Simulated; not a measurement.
Species: Ne7+. Configuration: [He] 2s0.5 2p0.5 (fractional occupations, a model configuration). Calculated with a radial shooting solver on a logarithmic mesh with Libxc functionals: Dirac Kohn-Sham, BLYP, spin-unpolarised, spherical densities, finite nucleus; open shells are shared between the two j in proportion to 2j + 1; Fermi nuclear charge, rms radius 3.0055 fm.

Normalised radial functions P(r) = r R(r) (large component), r in bohr:

```
   r/bohr * 2p3/2, o 3s1/2 (the largest magnitude, 1.25, reaches the edge; | marks zero, & curves that meet)
 0.008711                             * o
  0.01081                             * o
  0.01353                             *  o
  0.01679                             *  o
    0.021                             *   o
  0.02607                             |*  o
  0.03261                             |*   o
  0.04047                             |*    o
  0.05063                             | *   o
  0.06335                             |  *   o
  0.07862                             |   *  o
  0.09836                             |     *o
   0.1221                             |     o *
   0.1527                             |   o      *
   0.1895                             |o             *
   0.2371                          o  |                  *
   0.2943                       o     |                     *
   0.3682                   o         |                        *
    0.457                 o           |                          *
   0.5717                  o          |                         *
   0.7096                        o    |                      *
   0.8877                             |  o             *
    1.102                             |          *o
    1.378                             |     *            o
    1.711                             | *                o
     2.14                             |*            o
    2.656                             *      o
    3.323                             *  o
    4.124                             *o
     5.16                             &
```

2p3/2: eigenvalue -205.70 eV, 0 radial nodes, <r> = 0.609 bohr, 90 % of the charge inside 0.982 bohr. 3s1/2 (empty): eigenvalue -91.700 eV, 2 radial nodes at r = 0.204, 0.823 bohr, <r> = 1.62 bohr, 90 % of the charge inside 2.34 bohr.

The calculation behind this needed 0.05 s (wall time) on one thread (processor not recorded).
